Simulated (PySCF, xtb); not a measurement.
C3H2F2O2, SMILES C=C1OC(F)(F)O1.

Harmonic wavenumbers (cm⁻¹) from xtb with GFN2-xTB at its own minimum, in rising order: 102, 301, 345, 420, 453, 553, 622, 672, 699, 835, 893, 896, 1022, 1042, 1085, 1205, 1217, 1325, 1827, 3150, 3196.

Question: What does TPSSh-D3(BJ)/def2-SVP (PySCF) give at its own minimum? (An estimate is asked for; the answer gives what the named calculation found.)

Answer: 122, 328, 359, 464, 525, 594, 675, 683, 734, 783, 900, 910, 1000, 1057, 1271, 1285, 1336, 1405, 1833, 3196, 3308. Paired by order, the mean absolute difference is 50 cm⁻¹ and the zero-point energies are 31.3 and 32.5 kcal/mol.
